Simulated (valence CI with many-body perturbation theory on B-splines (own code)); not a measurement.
# Bh XCII: E2, M1, M2 decay

Computed by relativistic CI+MBPT: six valence electrons over a frozen Dirac-Fock core [Ne], a basis of 9 s, 9 p, 8 d, 6 f, 3 g, 1 h functions for each j, with the one-electron correlation potential Σ1 (screened to all orders), the two-electron term Σ2, the three-electron term Σ3, Breit, model QED; selected single and double excitations, second order for the rest, scaled by the run's own slope (own B-spline code, finite nucleus).

The last digits are not significant, and no measured levels were compared; by estimate large intervals hold to a few tenths of a per cent, small ones and those within an open d or f shell to about a per cent. Among the levels kept, up to 1500 cm⁻¹ of a level comes from second order outside the variational space, and about a tenth of that is noise between levels of different J, which matters for small intervals.

Lines 1 to 37 of 37 in falling wavelength, among levels below 3111.0 eV, chosen from the decays that carry over 1 % of a level's rate. Wavelengths and rates use the calculated energies. Electric multipoles are in the length gauge with retardation, E1 and E2 with the static RPA response of the core. M1 uses the relativistic operator with retardation. Weak lines are less certain than strong ones. Lines between different terms over intervals too small for the method are left out, as are lines whose strength nearly cancels. The highest levels of a list are the least certain.

Levels are named by their leading jj configuration (3d3/2^4 stands for four electrons in 3d with j = 3/2), which in mixed levels can hold well under half, so a name can repeat and another be missing. Letters in brackets count levels of one name in rising energy.

| λ vac (nm) | Upper | Lower | Type | A (s⁻¹) | Branch % |
| --- | --- | --- | --- | --- | --- |
| 1675 | (3s^2 3p1/2^2 3p3/2 3d3/2) J=0 | (3s^2 3p1/2^2 3p3/2 3d3/2) J=1 | M1 | 6.52e+00 | 89.7 |
| 78.70 | (3s^2 3p1/2^2 3p3/2 3d3/2) J=0 | (3s^2 3p1/2^2 3p3/2 3d3/2) J=2 | E2 | 5.88e-01 | 8.1 |
| 38.40 | (3s^2 3p1/2^2 3p3/2^2) J=0 | (3s^2 3p1/2^2 3p3/2^2) J=2 | E2 | 2.98e+01 | 100.0 |
| 3.118 | (3s^2 3p1/2^2 3p3/2 3d3/2) J=0 | (3s^2 3p1/2^2 3p3/2^2) J=2 | M2 | 1.62e-01 | 2.2 |
| 2.894 | (3s^2 3p1/2^2 3p3/2 3d5/2) J=4 | (3s^2 3p1/2^2 3p3/2 3d3/2) J=3 | M1 | 4.44e+08 | 99.7 |
| 0.5599 | (3s^2 3p1/2 3p3/2^2 3d5/2) J=4 [a] | (3s^2 3p1/2^2 3p3/2 3d5/2) J=3 | M1 | 2.90e+10 | 29.7 |
| 0.5599 | (3s^2 3p1/2 3p3/2^2 3d5/2) J=4 [a] | (3s^2 3p1/2^2 3p3/2 3d5/2) J=3 | E2 | 1.00e+09 | 1.0 |
| 0.5597 | (3s^2 3p1/2 3p3/2^2 3d5/2) J=3 | (3s^2 3p1/2^2 3p3/2 3d5/2) J=3 | M1 | 1.17e+10 | 10.7 |
| 0.5554 | (3s^2 3p1/2 3p3/2^2 3d5/2) J=4 [b] | (3s^2 3p1/2^2 3p3/2 3d5/2) J=3 | M1 | 6.57e+09 | 10.6 |
| 0.5554 | (3s^2 3p1/2 3p3/2^2 3d5/2) J=4 [b] | (3s^2 3p1/2^2 3p3/2 3d5/2) J=3 | E2 | 9.12e+08 | 1.5 |
| 0.5545 | (3s^2 3p1/2 3p3/2^2 3d5/2) J=5 | (3s^2 3p1/2^2 3p3/2 3d5/2) J=3 | E2 | 3.73e+09 | 6.5 |
| 0.5531 | (3s^2 3p1/2 3p3/2^2 3d5/2) J=3 | (3s^2 3p1/2^2 3p3/2 3d5/2) J=2 | M1 | 4.64e+10 | 42.4 |
| 0.5517 | (3s^2 3p1/2 3p3/2^2 3d3/2) J=2 [a] | (3s^2 3p1/2^2 3p3/2 3d3/2) J=1 | M1 | 1.47e+10 | 4.0 |
| 0.5515 | (3s^2 3p1/2 3p3/2^3) J=1 | (3s^2 3p1/2^2 3p3/2^2) J=0 | M1 | 3.11e+10 | 22.6 |
| 0.5514 | (3s^2 3p1/2 3p3/2^2 3d3/2) J=2 [a] | (3s^2 3p1/2^2 3p3/2 3d3/2) J=3 | M1 | 1.25e+10 | 3.4 |
| 0.5511 | (3s^2 3p1/2 3p3/2^2 3d3/2) J=0 | (3s^2 3p1/2^2 3p3/2 3d3/2) J=1 | M1 | 9.38e+10 | 66.5 |
| 0.5495 | (3s^2 3p1/2 3p3/2^2 3d5/2) J=4 [a] | (3s^2 3p1/2^2 3p3/2 3d5/2) J=4 | M1 | 6.34e+10 | 65.1 |
| 0.5495 | (3s^2 3p1/2 3p3/2^2 3d5/2) J=4 [a] | (3s^2 3p1/2^2 3p3/2 3d5/2) J=4 | E2 | 2.39e+09 | 2.5 |
| 0.5492 | (3s^2 3p1/2 3p3/2^2 3d5/2) J=3 | (3s^2 3p1/2^2 3p3/2 3d5/2) J=4 | M1 | 2.20e+10 | 20.1 |
| 0.5492 | (3s^2 3p1/2 3p3/2^2 3d5/2) J=3 | (3s^2 3p1/2^2 3p3/2 3d5/2) J=4 | E2 | 3.63e+09 | 3.3 |
| 0.5488 | (3s^2 3p1/2 3p3/2^2 3d3/2) J=3 [a] | (3s^2 3p1/2^2 3p3/2 3d3/2) J=3 | M1 | 5.61e+10 | 4.0 |
| 0.5488 | (3s^2 3p1/2 3p3/2^2 3d5/2) J=4 [b] | (3s^2 3p1/2^2 3p3/2 3d5/2) J=2 | E2 | 5.39e+09 | 8.7 |
| 0.5484 | (3s^2 3p1/2 3p3/2^3) J=2 | (3s^2 3p1/2^2 3p3/2^2) J=0 | E2 | 3.31e+09 | 2.4 |
| 0.5480 | (3s^2 3p1/2 3p3/2^2 3d3/2) J=2 [a] | (3s^2 3p1/2^2 3p3/2 3d3/2) J=2 | M1 | 4.87e+10 | 13.4 |
| 0.5474 | (3s^2 3p1/2 3p3/2^2 3d3/2) J=0 | (3s^2 3p1/2^2 3p3/2 3d3/2) J=2 | E2 | 3.38e+09 | 2.4 |
| 0.5468 | (3s^2 3p1/2 3p3/2^2 3d3/2) J=4 | (3s^2 3p1/2^2 3p3/2 3d3/2) J=3 | M1 | 1.57e+10 | 53.0 |
| 0.5468 | (3s^2 3p1/2 3p3/2^2 3d3/2) J=4 | (3s^2 3p1/2^2 3p3/2 3d3/2) J=3 | E2 | 8.47e+09 | 28.6 |
| 0.5462 | (3s^2 3p1/2 3p3/2^2 3d5/2) J=1 | (3s^2 3p1/2^2 3p3/2 3d5/2) J=2 | M1 | 6.33e+10 | 5.0 |
| 0.5450 | (3s^2 3p1/2 3p3/2^2 3d5/2) J=4 [b] | (3s^2 3p1/2^2 3p3/2 3d5/2) J=4 | M1 | 1.16e+10 | 18.7 |
| 0.5450 | (3s^2 3p1/2 3p3/2^2 3d5/2) J=4 [b] | (3s^2 3p1/2^2 3p3/2 3d5/2) J=4 | E2 | 4.97e+09 | 8.0 |
| 0.5442 | (3s^2 3p1/2 3p3/2^2 3d5/2) J=5 | (3s^2 3p1/2^2 3p3/2 3d5/2) J=4 | M1 | 1.58e+10 | 27.8 |
| 0.5442 | (3s^2 3p1/2 3p3/2^2 3d5/2) J=5 | (3s^2 3p1/2^2 3p3/2 3d5/2) J=4 | E2 | 7.63e+09 | 13.4 |
| 0.5437 | (3s^2 3p1/2 3p3/2^3) J=1 | (3s^2 3p1/2^2 3p3/2^2) J=2 | M1 | 8.05e+10 | 58.5 |
| 0.5437 | (3s^2 3p1/2 3p3/2^3) J=1 | (3s^2 3p1/2^2 3p3/2^2) J=2 | E2 | 8.62e+09 | 6.3 |
| 0.5434 | (3s^2 3p1/2 3p3/2^2 3d3/2) J=4 | (3s^2 3p1/2^2 3p3/2 3d3/2) J=2 | E2 | 3.69e+09 | 12.4 |
| 0.5407 | (3s^2 3p1/2 3p3/2^3) J=2 | (3s^2 3p1/2^2 3p3/2^2) J=2 | M1 | 4.84e+10 | 35.4 |
| 0.5407 | (3s^2 3p1/2 3p3/2^3) J=2 | (3s^2 3p1/2^2 3p3/2^2) J=2 | E2 | 1.22e+10 | 8.9 |

Run time: the run behind this needed 5.7 min (wall time) on one thread of Intel Xeon at 2.3 GHz. The host was shared, so the time is rough.
